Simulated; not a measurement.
Problem. Species: the bohrium ion Bh16+. Configuration: [Rn] 5f5. All-electron calculation, Dirac Kohn-Sham, LDA (Slater exchange, Perdew-Wang correlation), spin-unpolarised, spherical densities, point nucleus; open shells fill j = l - 1/2 first. Program: a radial shooting solver on a logarithmic mesh with Libxc functionals. Some entries of the table are withheld. Estimate them.

orbital  occ.  eigenvalue (hartree)  <1/r> (bohr^-1)  <r^2> (bohr^2)
1s1/2       2             -6261.947            169.6       0.0001636
2s1/2       2             -1255.154            44.57        0.002348
2p1/2       2                   (1)            44.26        0.001553
2p3/2       4                   (2)            27.21        0.002706
3s1/2       2             -341.3726            15.73         0.01543
3p1/2       2             -323.4499            15.56             (3)
3p3/2       4             -249.4655            11.02             (4)
3d3/2       4             -223.4479            10.92             (5)
3d5/2       6             -210.1476            10.19             (6)
4s1/2       2             -104.1189            6.711             (7)
4p1/2       2             -95.78112            6.575         0.06818
4p3/2       4             -75.01888            5.019         0.09280
4d3/2       4             -62.57111            4.854         0.08877
4d5/2       6             -59.07050            4.593         0.09589
4f5/2       6             -42.71405            4.376         0.08336
4f7/2       8             -41.70030            4.278         0.08651
5s1/2       2             -35.05554            3.113          0.2694
5p1/2       2             -31.45541            2.996          0.2818
5p3/2       4             -25.50136            2.409          0.3750
5d3/2       4             -20.33173            2.226          0.4200
5d5/2       6             -19.42351            2.126          0.4506
6s1/2       2             -14.48217            1.521             (8)
5f5/2       5             -13.24688            1.828          0.5697
6p1/2       2             -13.06096            1.438           1.063
5f7/2       0             -13.04011            1.794          0.5874
6p3/2       4             -11.33775            1.214           1.365

Solution. 
(1) 2p1/2 eigenvalue (hartree): -1215.019
(2) 2p3/2 eigenvalue (hartree): -905.9712
(3) 3p1/2 <r^2> (bohr^2): 0.01363
(4) 3p3/2 <r^2> (bohr^2): 0.01962
(5) 3d3/2 <r^2> (bohr^2): 0.01444
(6) 3d5/2 <r^2> (bohr^2): 0.01597
(7) 4s1/2 <r^2> (bohr^2): 0.06960
(8) 6s1/2 <r^2> (bohr^2): 0.9693

Time and hardware: the calculation behind this took 0.27 s (wall time) on one thread (processor not recorded).
